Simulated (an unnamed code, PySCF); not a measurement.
Molecule: MgF (charge +1, singlet). SMILES: [F][Mg+]
Structure (B3LYP-D3(BJ)/def2-TZVP (unnamed code) minimum search):
```xyz
2

Mg     0.0000     0.0000    -0.7312
F      0.0000     0.0000     0.9749
```
Charge +1, spin multiplicity 1.

Wanted: vertical ionisation energy (to the doublet state of charge +2; each state is the SCF solution reached for its spin), in eV. Cores are frozen in MP2, double hybrids, RPA and coupled cluster. Open shells: UHF or UKS. Spin-orbit coupling is left out. No relativistic terms. Basis-set limits of correlation are two-point, X^-3; Hartree-Fock from the larger set. [CCSD(T)-MP2]/basis is that difference in the basis named.

```tsv
level	program	vertical ionisation energy (eV)
HF/def2-QZVPPD	unnamed code	17.04
PBE/def2-TZVPD	unnamed code	19.52
r2SCAN/def2-TZVPD	unnamed code	19.13
BHLYP/def2-TZVPD	unnamed code	18.80
M06-2X/def2-TZVPD	PySCF	19.17
MP2/def2-SVPD	unnamed code	19.13
MP2/CBS(def2-TZVPPD,def2-QZVPPD)	unnamed code	19.42
RI-MP2/def2-TZVPPD	unnamed code	19.24
RI-MP2/def2-QZVPPD	unnamed code	19.35
CCSD/def2-QZVPPD	unnamed code	18.94
CCSD(T)/def2-SVPD	unnamed code	18.87
CCSD(T)/def2-QZVPPD	unnamed code	19.07
RI-MP2/CBS(def2-TZVPPD,def2-QZVPPD)+[CCSD(T)-MP2]/def2-SVPD	unnamed code	19.16
RI-MP2/CBS(def2-TZVPPD,def2-QZVPPD)+[CCSD(T)-MP2]/def2-QZVPPD	unnamed code	19.14
```

For comparison, minus the highest occupied orbital energy (PySCF): 13.70 eV at M06-L/def2-TZVPD, 13.91 eV at TPSS/def2-TZVPD, 15.88 eV at PW6B95/def2-TZVPD.
